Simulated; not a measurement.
# Worked example: C4H5F3O → C3H5O + CF3

Species: C4H5F3O `C=CCOC(F)(F)F`, singlet; C3H5O `C=CC[O]`, doublet; CF3 (trifluoromethyl radical) `F[C](F)F`, doublet. 

Shapes, held fixed at every level: PBE0-D4/def2-TZVP. Flexible molecules stand in one conformer, not always the lowest. Programs: an electronic-structure code. Electronic energies: no zero-point or thermal term.

At CCSD(T)/CBS estimate; 1 Eh = 2625.50 kJ/mol:

| species | energy (Eh) |
| --- | --- |
| C4H5F3O | -529.746370 |
| C3H5O | -192.224870 |
| CF3 | -337.346555 |

Question: Work out ΔE of the reaction at this level.

Answer: 
1. Products less reactants: (-192.224870) + (-337.346555) − [(-529.746370)] = 0.174945 Eh = +459.3 kJ/mol.

Other levels give +414.8 (r2SCAN-D4/def2-TZVPP) to +452.7 kJ/mol (wB97M-V/def2-TZVPP). No measured value is set beside it here. Open shells run unrestricted unless RO is named. The CBS estimate extrapolates MP2 from def2-TZVPP and def2-QZVPP and adds CCSD(T) − MP2 in the triple-zeta set, cores frozen.

Run times: 20 of the runs behind this (inputs of 4 to 13 atoms) took 1.9 s to 3 min of wall time each (median 7.5 s), on 2 to 4 threads of AMD EPYC 7R13 (where recorded), plus one NVIDIA H100 GPU for 6 of the runs. Some hosts and some GPUs were shared, and the program was a development build.
